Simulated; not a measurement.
Intended: C₅H₁₀O₂, triplet, at a GFN2-xTB geometry (a higher spin typed on purpose: for a closed-shell molecule this is an excited state), CCSD/STO-3G.

The input:
Input:
```yaml
crystal:
  periodic: [false, false, false]
  atoms:
    - {symbol: C, position_ang: [-0.73625456, 0.18031274, 1.50162581]}
    - {symbol: C, position_ang: [-0.60520756, 0.18405462, -0.00498451]}
    - {symbol: C, position_ang: [-1.56034575, -0.77288188, -0.68318510]}
    - {symbol: C, position_ang: [-0.64173758, 1.56773273, -0.61747268]}
    - {symbol: C, position_ang: [0.96848711, -0.34934101, -0.39686554]}
    - {symbol: O, position_ang: [1.84217162, 0.55662477, 0.13610481]}
    - {symbol: O, position_ang: [1.02552288, -1.59639469, -0.19987370]}
    - {symbol: H, position_ang: [-0.06594003, 0.90706390, 1.95627426]}
    - {symbol: H, position_ang: [-1.75933852, 0.43698540, 1.78035443]}
    - {symbol: H, position_ang: [-0.51929729, -0.80943847, 1.89963957]}
    - {symbol: H, position_ang: [-2.57965495, -0.40056188, -0.57585168]}
    - {symbol: H, position_ang: [-1.49643221, -1.76237632, -0.23958998]}
    - {symbol: H, position_ang: [-1.33473584, -0.85712739, -1.74327402]}
    - {symbol: H, position_ang: [0.11509125, 2.21377824, -0.18104230]}
    - {symbol: H, position_ang: [-0.48193302, 1.52016241, -1.69168375]}
    - {symbol: H, position_ang: [-1.62417773, 2.00495061, -0.43322171]}
    - {symbol: H, position_ang: [2.25521264, 0.20545970, 0.94383816]}
basis:
  gaussian:
    orbitals: STO-3G
magnetization: {spin_polarized: true, initial_magnetization: 3}
correlation: {method: ccsd}
```

The log (banner, timings and long lists left out):

```
Error: a molecule whose nuclei and cores have a total charge of 56 cannot have a net charge of 0 together with 3 unpaired electrons
```

Problem. Why isn't this the intended calculation, and what should change?

Solution. initial_magnetization was given the multiplicity, not the unpaired electrons. The program stops before any SCF cycle: `Error: a molecule whose nuclei and cores have a total charge of 56 cannot have a net charge of 0 together with 3 unpaired electrons`. Mend: 2.
```diff
     orbitals: STO-3G
-magnetization: {spin_polarized: true, initial_magnetization: 3}
+magnetization: {spin_polarized: true, initial_magnetization: 2}
 correlation: {method: ccsd}
```
The mended run converges to -340.84298 Eh.
